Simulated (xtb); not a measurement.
The aim was a calculation of C₃H₉O₄Si, charge -1, singlet, at a GFN2-xTB geometry (a state made from the parent by changing its charge), atoms displaced at random by about 0.06 Å a coordinate with GFN2-xTB in xtb.

The xtb input:
```
$ xtb mol.xyz --gfn 2 --chrg -1 --uhf 0 --opt --alpb benzzene --json

# file mol.xyz
17

C     -0.34588734     2.27647530     0.24428519
O     -0.11065726     1.30218979    -0.57214401
Si    -0.02579479    -0.35788467    -0.24163238
O      0.14276433    -1.26330892    -1.46045769
O     -1.19749178    -0.70385125     0.75688113
C     -2.50598947    -0.73208516     0.16875572
O      1.21756958    -0.32972397     0.92581757
C      2.56785638    -0.16852875     0.49521501
H     -0.34373156     3.23448452    -0.16491198
H     -1.19147221     2.09951674     0.95067562
H      0.50881428     2.35856253     1.00550287
H     -2.80504809     0.09815561    -0.45645693
H     -2.31528397    -1.62204710    -0.56663345
H     -3.29916210    -1.03003272     0.72503409
H      3.23413420    -0.36603150     1.18268352
H      2.75368055     0.74475524     0.01465525
H      2.73623662    -0.93847894    -0.33685733
```

It wrote (shortened):

```
   ID    Z sym.   atoms
    1    6 C      1, 6, 8
    2    8 O      2, 4, 5, 7
    3   14 Si     3
    4    1 H      9-17

           -------------------------------------------------
          |                Calculation Setup                |
           -------------------------------------------------

########################################################################
[ERROR] Program stopped due to fatal error
-2- Could not setup defaults
-1- solv_model_loadInternalParam: solvent: 'benzzene' is not parametrized
########################################################################
```

Q: What went wrong, and how is it mended?

A: The solvent name is misspelt. The program stops before any SCF cycle: `-1- solv_model_loadInternalParam: solvent: 'benzzene' is not parametrized`. Mend: a solvent from the ALPB list, or none as in the mended run.
```diff
-$ xtb mol.xyz --gfn 2 --chrg -1 --uhf 0 --opt --alpb benzzene --json
+$ xtb mol.xyz --gfn 2 --chrg -1 --uhf 0 --opt --json
```
The mended run converges to -29.39220 Eh.
